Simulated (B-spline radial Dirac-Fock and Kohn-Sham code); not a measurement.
## Rn⁷⁵⁺: eigenvalues, ΔSCF and the reference

System: the Rn⁷⁵⁺ ion, configuration [Ne] 3s1.

The density-functional columns are spherical, spin-unpolarised Dirac-Kohn-Sham results without Breit or QED terms: −ε is minus the orbital energy of the initial state and ΔSCF the difference of two total energies. The reference in the last column comes from ΔSCF Dirac-Fock with Breit, self-energy and vacuum polarisation, finite nucleus, configuration average. All numbers are from a radial finite-basis atomic code, in eV; a selection of levels is shown. For the 1s level of heavy atoms much of the gap between ΔSCF and the reference is the Breit and QED part, -570.1 eV here; for other levels the error of the functional can be larger.

```
level   LDA −ε  LDA ΔSCF  Dirac-Fock
2p1/2  24243.4   24476.9     24369.9
2p3/2  21405.5   21603.0     21560.0
   3s  10233.4   10304.2     10286.1
```

For the outermost level NIST gives 10290 ± 100 eV (theoretical); the differences from it are LDA −ε -56.57, LDA ΔSCF +14.17, Dirac-Fock -3.95 eV.

Values without a named source are computed, but for edge energies of neutral atoms, which are taken from tables.
